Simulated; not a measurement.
Q: The mean radii <r> (bohr) of the occupied orbitals of an atom or ion are listed with their occupations. All-electron calculation, scalar-relativistic Kohn-Sham, SCAN, spin-polarised, spherical densities, finite nucleus; meta-GGA in the generalised Kohn-Sham scheme; Fermi nuclear charge, rms radius of each element as measured or else 0.836 A^(1/3) + 0.57 fm. Program: a radial shooting solver on a logarithmic mesh with Libxc functionals.

| orbital | occ. | <r> |
|---|---|---|
| 1s up | 1 | 0.01504 |
| 1s down | 1 | 0.01504 |
| 2s up | 1 | 0.06311 |
| 2s down | 1 | 0.06311 |
| 2p up | 3 | 0.05785 |
| 2p down | 3 | 0.05785 |
| 3s up | 1 | 0.1602 |
| 3s down | 1 | 0.1602 |
| 3p up | 3 | 0.1620 |
| 3p down | 3 | 0.1620 |
| 3d up | 5 | 0.1463 |
| 3d down | 5 | 0.1462 |
| 4s up | 1 | 0.3169 |
| 4s down | 1 | 0.3168 |
| 4p up | 1 | 0.3273 |

Name the element and its charge. Open shells, if any, are filled with parallel spins first.

A: Z = 86, radon, charge +55: Rn55+ in [Ar] 3d10 4s2 4p1. The 1s radius gives Z: for a bare nucleus <r> = (2 gamma + 1)/(2Z) with gamma = sqrt(1 - (Z/c)^2), 0.01487 bohr for Z = 86, and screening makes it slightly larger (0.01504 here). The occupations add up to 31, and the charge is Z minus that.

The run behind this took 1.6 s of wall time on one thread (processor not recorded).
